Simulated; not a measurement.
Species: Cm III. Configuration: [Rn] 5f7 7s1 (not the ground configuration). Calculated with a radial shooting solver on a logarithmic mesh with Libxc functionals: Dirac Kohn-Sham, XLYP, spin-unpolarised, spherical densities, finite nucleus; open shells fill j = l - 1/2 first; Fermi nuclear charge, rms radius 5.8153 fm.

Normalised radial functions P(r) = r R(r) (large component), r in bohr:

| r | 6p3/2 |
|---|---|
| 0.002504 | 0.0074 |
| 0.004015 | 0.0166 |
| 0.006436 | 0.0355 |
| 0.01032 | 0.0704 |
| 0.01654 | 0.1223 |
| 0.02652 | 0.1658 |
| 0.04252 | 0.1236 |
| 0.06817 | -0.0727 |
| 0.1093 | -0.2287 |
| 0.1738 | 0.0488 |
| 0.2787 | 0.3087 |
| 0.4467 | -0.2613 |
| 0.7162 | -0.3118 |
| 1.148 | 0.6487 |
| 1.841 | 0.8214 |
| 2.951 | 0.2936 |
| 4.731 | 0.0296 |
| 7.585 | 0.0005 |

6p3/2: eigenvalue -38.089 eV, 4 radial nodes at r = 0.0591, 0.165, 0.377, 0.845 bohr, <r> = 1.74 bohr, 90 % of the charge inside 2.51 bohr.

Timing: the run behind this took 0.22 s (wall time) on one thread (processor not recorded).
